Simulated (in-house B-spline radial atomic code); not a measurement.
Successive ionisation energies of radon; each step leads to the configuration of the next row (after the last: [Xe] 4f14 5d10). Dirac energy differences include first-order Breit, QED and recoil terms. NIST's values go from ground level to ground level; the uncertainty of those that are theory runs from under 0.1 % in few-electron ions to several per cent in heavy many-electron ones. Computed with a B-spline radial code for spherical atoms: Dirac-Hartree-Fock, jj configuration that fills j = l - 1/2 first, finite nuclei.

A number in brackets counts the electrons of a j subshell.

```csv
ion,configuration,ionisation energy (eV),tabulated value (eV),computed minus tabulated (eV),highest orbital,largest mean radius (bohr)
Rn,[Xe] 4f14 5d10 6s2 6p6,9.83,10.7485,-0.92,6p3/2,2.5824
Rn+,[Xe] 4f14 5d10 6s2 6p1/2(2) 6p3/2(3),18.29,18.99,-0.70,6p3/2,2.4408
Rn2+,[Xe] 4f14 5d10 6s2 6p1/2(2) 6p3/2(2),27.45,29.4,-1.95,6p3/2,2.3326
Rn3+,[Xe] 4f14 5d10 6s2 6p1/2(2) 6p3/2(1),?,?,?,?,?
Rn4+,[Xe] 4f14 5d10 6s2 6p1/2(2),52.10,52.9,-0.80,6p1/2,1.9845
Rn5+,[Xe] 4f14 5d10 6s2 6p1/2(1),64.13,64,0.13,6p1/2,1.9254
Rn6+,[Xe] 4f14 5d10 6s2,?,?,?,?,?
Rn7+,[Xe] 4f14 5d10 6s1,102.21,102,0.21,6s1/2,1.6701
```

Problem. Fill in the row of Rn3+.

Solution. ionisation energy (eV): 37.19; tabulated value (eV): 36.9; computed minus tabulated (eV): 0.29; highest orbital: 6p3/2; largest mean radius (bohr): 2.2441.

Problem. Fill in the row of Rn6+.

Solution. ionisation energy (eV): 88.23; tabulated value (eV): 88; computed minus tabulated (eV): 0.23; highest orbital: 6s1/2; largest mean radius (bohr): 1.7063.

Problem. Where is the largest jump?

Solution. From Rn to Rn+, by a factor of 1.86 (9.8253 to 18.29 eV); the highest orbital goes from 6p3/2 to 6p3/2.

Run times: 9 timed runs behind this took 1.1 to 2.4 s of wall time each (median 1.4 s), on one thread (processor not recorded).
